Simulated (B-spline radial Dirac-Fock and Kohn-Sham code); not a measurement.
## Magnetic form factor of the 4f shell of Pa³⁵⁺

System: Pa³⁵⁺, [Kr] 4d10 4f10.

The computed values come from a radial atomic solver: Dirac-Fock densities. ⟨j_K⟩ is the integral of the 4f radial density with the spherical Bessel function j_K(4πsr), s = sin θ/λ.

Hund's rules give S = 2, L = 6, J = 8 for 4f10, so g = 1.250, and the dipole approximation is F = ⟨j0⟩ + C₂⟨j2⟩ with C₂ = (2 − g)/g = 0.600.

```csv
s (Å⁻¹),⟨j0⟩,⟨j2⟩,⟨j4⟩,⟨j6⟩,F (dipole)
0,1.0000,0.0000,0.0000,0.0000,1.0000
0.09,0.9925,0.0030,0.0000,0.0000,0.9943
0.11,0.9889,0.0044,0.0000,0.0000,0.9915
0.13,0.9845,0.0062,0.0000,0.0000,0.9882
0.16,0.9766,0.0093,0.0000,0.0000,0.9822
0.2,0.9637,0.0144,0.0001,0.0000,0.9723
0.25,0.9438,0.0222,0.0002,0.0000,0.9571
0.31,0.9148,0.0334,0.0005,0.0000,0.9349
0.38,0.8748,0.0487,0.0010,0.0000,0.9040
0.47,0.8148,0.0709,0.0023,0.0000,0.8573
0.58,0.7316,0.1004,0.0049,0.0002,0.7919
0.72,0.6168,0.1382,0.0105,0.0005,0.6997
0.89,0.4754,0.1788,0.0210,0.0016,0.5827
1.11,0.3083,0.2147,0.0398,0.0046,0.4372
1.37,0.1538,0.2280,0.0658,0.0114,0.2906
```

Radial moments of the shell: ⟨r²⟩ = 0.1256, ⟨r⁴⟩ = 0.02584, ⟨r⁶⟩ = 0.007952 in powers of bohr.
